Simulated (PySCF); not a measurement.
## Gas-phase XPS of (NaCCH)2 ring, computed

Species: (NaCCH)2 ring, C4H2Na2.
Structure used (PBE0-D3(BJ)/def2-SVP), in Å, numbered top down from 1:
```xyz
8
C4H2Na2 angstrom
Na     0.7787   -1.0397   -0.8002
C      1.5846    0.5264    0.7962
C      1.8373    1.3739    1.6639
Na    -0.7594    1.1108    0.7178
C     -1.5712   -0.4784   -0.8521
C     -1.8448   -1.4007   -1.6328
H      2.1528    2.0795    2.4160
H     -2.1781   -2.1720   -2.3089
```

Method used: PySCF, delta-SCF UKS SCAN, pcX-2 on the ionised atom, pcseg-1 elsewhere, spin-free X2C. Each binding energy is the total energy of the core-ionised species, with the hole localised on one atom, minus that of the ground state; both are solved self-consistently, so orbital relaxation is included.

Problem. What binding energy does each computed site have?

Solution. 
| atom(s) | bonded to | level | binding energy (eV) | above the level's lowest (eV) | count |
| --- | --- | --- | --- | --- | --- |
| Na1/Na4 | 2 C | Na 1s | 1078.10 | 0.00 | 2 |
| C3/C6 | C and H | C 1s | 289.03 | +0.38 | 2 |
| C2/C5 | C and 2 Na | C 1s | 288.65 | 0.00 | 2 |

Lowest listed C 1s: C2/C5, bonded to C and 2 Na. Highest, 0.38 eV above it: C3/C6, bonded to C and H.

Problem. Give the binding energy of Na 1s of Na1/Na4 in hartree and in kJ/mol.

Solution. 1078.10 eV = 39.6194 Eh = 104021 kJ/mol.

Problem. Which effective nuclear charge Zeff reproduces each element's mean 1s value in the hydrogen-like formula E = 13.606 eV × Zeff²?

Solution. C (Z = 6): mean 288.8 eV, Zeff = 4.61, Z − Zeff = 1.39; Na (Z = 11): mean 1078.1 eV, Zeff = 8.90, Z − Zeff = 2.10. Means run over the listed sites, weighted by atom count.

Atoms equivalent by their bonding share one computed value, that of the first of them. The unrestricted hole states depart most from a pure doublet (⟨S²⟩ = 0.75; over 0.85 named) for C 1s of C2/C5 (0.89), which makes this value less certain. Geometry: PBE0-D3(BJ)/def2-SVP, one conformer, isolated molecule.

The PySCF run behind this (8 atoms in its input) took 8.9 s of wall time on one thread (processor not recorded).
